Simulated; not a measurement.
C6H8N, charge +3, singlet, at a GFN2-xTB geometry of the parent state (a state made from the parent by changing its charge); HF/6-31G.

Input for the program:
Input:
```yaml
crystal:
  periodic: [false, false, false]
  atoms:
    - {symbol: N, position_ang: [-2.30425052, -0.12061527, 0.27180916]}
    - {symbol: C, position_ang: [-0.82757295, -0.04569366, 0.10323231]}
    - {symbol: C, position_ang: [-0.15944776, -1.11856685, -0.45911143]}
    - {symbol: C, position_ang: [1.21444098, -1.03823908, -0.62400033]}
    - {symbol: C, position_ang: [1.89631888, 0.10159652, -0.22911857]}
    - {symbol: C, position_ang: [1.21199108, 1.16717272, 0.33326281]}
    - {symbol: C, position_ang: [-0.16195101, 1.09897995, 0.50342548]}
    - {symbol: H, position_ang: [-2.78447054, 0.22750643, -0.57082853]}
    - {symbol: H, position_ang: [-2.59438140, -1.09552601, 0.42848566]}
    - {symbol: H, position_ang: [-2.59876613, 0.45528902, 1.07228727]}
    - {symbol: H, position_ang: [-0.69294717, -2.00563691, -0.76522516]}
    - {symbol: H, position_ang: [1.74708685, -1.86814079, -1.05938005]}
    - {symbol: H, position_ang: [2.96511426, 0.15894672, -0.35848313]}
    - {symbol: H, position_ang: [1.74277946, 2.05294044, 0.64239962]}
    - {symbol: H, position_ang: [-0.69733690, 1.92743044, 0.94193878]}
basis:
  gaussian:
    orbitals: 6-31G
hamiltonian:
  xc: hf
total_charge: 3
```

**Question.** Predict the main parts of the log of this run.

**Answer.** 
```
Functional definition: HF
1150 factors; integrals over basis functions are off by at most 2.2e-4 eV
mean field evaluation 1: about -7742.9484 eV, gradient 4.6e1 eV
mean field evaluation 2: about -7742.9538 eV, gradient 4.6e1 eV
mean field evaluation 4: about -7748.6448 eV, gradient 4.6e0 eV
mean field evaluation 8: about -7748.7167 eV, gradient 1.0e-1 eV
mean field evaluation 16: about -7748.7158 eV, gradient 1.9e-3 eV
mean field evaluation 32: about -7742.3988 eV, gradient 4.8e1 eV
mean field evaluation 64: about -7748.7368 eV, gradient 2.2e0 eV
mean field evaluation 96: about -7748.7159 eV, gradient 9.2e-3 eV
mean field -7749.11555423 eV, -284.7747440787 hartree, gradient 1.1e-5 eV, S^2 0.000000; 3 other end points of the search recorded, 0 dependent functions left out
reference -7749.11555423 eV, -284.7747440787 hartree; 24, 24 occupied and 55, 55 virtual orbitals, 1150 factors
Total energy: -7749.11555423 eV, -284.7747440787 hartree
```
